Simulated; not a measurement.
Relaxed structures of C$_{2}$H$_{5}$BSi, closed shell (PBE0-D4/def2-TZVP; forces vanish, vibrations not checked; lower isomers may exist, and structures with a doubtful reference or unclear bonds are left out; Å). Computed with an electronic-structure code (basis: def2-TZVPP); correlated methods freeze the cores.

(1) Rank them by CCSD(T) energy, lowest first, and give each one's height above the lowest. Links in brackets join atoms within 1.22 times the sum of their covalent radii (1.1 for two metals). (An estimate is asked for; the value comes from the calculation.)
A.
C₂H₅BSi ([CH3][Si]1[BH][CH]1)
```
9
angstrom
B -0.2818 1.4995 -0.7137
C 0.7194 0.5109 -1.1990
Si -0.0741 -0.1338 0.1946
C 0.0522 -1.7221 1.1663
H -0.7663 2.5680 -0.8955
H 1.4353 0.4613 -2.0106
H 1.0759 -1.8372 1.5307
H -0.1687 -2.5626 0.5038
H -0.6361 -1.7384 2.0110
```
B.
C₂H₅BSi ([CH3][B][C][SiH2])
```
9
angstrom
B 0.0671 -0.4534 0.2329
C -0.1177 0.7456 -0.3751
Si -0.3517 2.2241 -1.1149
C 0.2860 -1.8076 0.9054
H 0.2833 2.6450 -2.3886
H -1.2243 3.3054 -0.5930
H 1.3455 -1.9501 1.1391
H -0.0055 -2.6197 0.2324
H -0.2842 -1.9107 1.8314
```
C.
C₂H₅BSi ([CH2][Si]12[H][BH]1[CH]2)
```
9
angstrom
B -0.0258 1.7269 -0.7650
C 0.2015 0.5018 -1.4952
Si 0.0821 -0.1419 0.1090
C 0.0327 -1.1406 1.4696
H -0.1479 2.9038 -0.8643
H -0.1504 1.4427 0.5415
H -0.1317 -0.7427 2.4611
H 0.3560 0.2311 -2.5242
H 0.1672 -2.2092 1.3626
```

T1 diagnostic: at most 0.015.

Results:

(1) Computed: A (0.00 kcal/mol), B (8.09 kcal/mol), C (20.14 kcal/mol). Heights count from the lowest.

For scale, one of the runs: CCSD(T)/def2-TZVPP, 205 basis functions, launched by `dft run in.yaml --threads 2 --pin off --events-out ev --progress --plain --max-ram 4352MiB`. Time: 55 s of wall clock on 2 CPU threads of an Arm Neoverse V2; the host was shared. Peak host memory: 2.6 GiB.
